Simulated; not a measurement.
Question: All-electron atom: Ra V in [Hg] 6p4. Method: scalar-relativistic Kohn-Sham, r2SCAN, spin-polarised, spherical densities, finite nucleus; open shells are filled with parallel spins first (spin-orbit coupling, left out, can overturn this in heavy ions); meta-GGA in the generalised Kohn-Sham scheme; Fermi nuclear charge, rms radius 5.7211 fm; computed with a radial shooting solver on a logarithmic mesh with Libxc functionals. Some entries of the table are withheld. Estimate them.

orbital,occ.,eigenvalue (Ry),<1/r> (bohr^-1),r(max) (bohr)
1s up,1,-7664.438,113.5,0.008783
1s down,1,-7664.429,113.5,0.008783
2s up,1,-1413.394,26.74,0.05164
2s down,1,-1413.393,26.74,0.05164
2p up,3,-1191.664,22.83,0.04363
2p down,3,-1191.659,22.83,0.04363
3s up,1,-353.7034,9.898,0.1458
3s down,1,-353.7007,9.898,0.1458
3p up,3,-291.1675,8.782,0.1474
3p down,3,-291.1638,8.782,0.1475
3d up,5,-232.9203,8.179,0.1205
3d down,5,-232.9163,8.179,0.1205
4s up,1,-89.46803,4.292,0.3259
4s down,1,-89.46060,4.292,0.3259
4p up,3,-68.92509,3.819,0.3460
4p down,3,-68.91770,3.819,0.3460
4d up,5,-46.83412,3.444,0.3501
4d down,5,-46.82566,3.445,0.3501
4f up,7,-23.00016,3.085,0.3087
4f down,7,-22.99080,3.086,0.3087
5s up,1,-20.85432,1.884,0.6896
5s down,1,-20.83348,1.883,0.6898
5p up,3,-14.72115,1.632,0.7647
5p down,3,-14.70714,1.631,0.7651
5d up,5,-7.91950,1.326,0.8790
5d down,5,-7.89597,1.330,0.8789
6s up,1,-5.26940,(1),1.509
6s down,1,-5.10828,(2),1.498
6p up,3,-3.76865,0.6638,1.774
6p down,1,-3.58792,0.6641,1.769

Answer: 
(1) 6s up <1/r> (bohr^-1): 0.7972
(2) 6s down <1/r> (bohr^-1): 0.8075

The calculation behind this needed 0.36 s of wall time on one thread (processor not recorded).
